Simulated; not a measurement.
Question: Name a neutral molecule of C, F, Ga, S and H with LUMO energy (ωB97M-V/def2-TZVPP) between 0.75 and 1.05 eV and HOMO–LUMO gap (B3LYP/def2-TZVPP) between 6.35 and 6.65 eV (PBE0-D4/def2-TZVP geometry).

Answer: `[CH3][Ga]([F])[SH]` (0.99 eV, 6.63 eV); `C[CH2][Ga]([F])[SH]` (0.99 eV, 6.59 eV). Other molecules can fit too; these were computed, each in one conformer that needn't be the lowest.

B3LYP here is the variant with VWN-RPA as its local correlation; programs differ in this.

Wall-clock times of runs on species here: PBE0-D4/def2-TZVP vibrational analysis (2 runs), 93 s to 3.8 min each. They ran on 4 threads of Arm Neoverse V1 (where recorded). Some shared hosts; development build.
